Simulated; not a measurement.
Nd41+, 19 electrons, occupied as [Ar] 4s1 (not the ground configuration).

Calculated with a radial shooting solver on a logarithmic mesh with Libxc functionals: scalar-relativistic Kohn-Sham, HCTH/407, spin-unpolarised, spherical densities, finite nucleus; Fermi nuclear charge, rms radius 4.9123 fm.

Energy parts (hartree):
| part | energy |
|---|---|
| total | -8176.7958 |
| kinetic | 8787.6024 |
| electron-nucleus | -18014.3574 |
| Hartree | 1189.3294 |
| exchange-correlation | -139.3702 |

Orbitals (lengths in bohr, moments of r in powers of bohr; <r^-3> diverges for s and p1/2):
| orbital | occ. | eigenvalue (hartree) | <r^-3> | <r^2> |
|---|---|---|---|---|
| 1s | 2 | -1684.220 | - | 0.0007606 |
| 2s | 2 | -345.7488 | - | 0.01178 |
| 2p | 6 | -319.1696 | 9171 | 0.009380 |
| 3s | 2 | -130.0735 | - | 0.06882 |
| 3p | 6 | -121.8272 | 2293 | 0.06635 |
| 4s | 1 | -66.56918 | - | 0.2476 |

The highest occupied level is 4s at -1811.4 eV. Summed over all electrons, <r^2> = 0.8648 bohr^2, which gives a Langevin (diamagnetic) susceptibility term of -0.685 x 10^-6 cm^3/mol.

Run time: the calculation behind this needed 0.11 s on one thread (processor not recorded).
